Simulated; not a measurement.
Input:
A basis named .json is the Basis Set Exchange file of that set.

Input:
```yaml
crystal:
  periodic: [false, false, false]
  atoms:
    - {symbol: Mn, position_ang: [-0.00000000, -0.00000000, -0.48685276]}
    - {symbol: F, position_ang: [0.00000000, 0.00000000, 1.35236876]}
basis:
  gaussian:
    orbitals: def2-TZVPP
    fitting: {mean_field: def2-universal-jkfit, correlation: def2-TZVPP-RIFIT.json}
magnetization: {spin_polarized: true, initial_magnetization: 6}
correlation: {method: mp2, electrons: outside_noble_gas}
```

Q: Predict the final energy.

A: -1249.75581 Eh (RI-MP2/def2-TZVPP). The basis has 95 functions.

The spin state was set by rule; other spins were not relaxed.
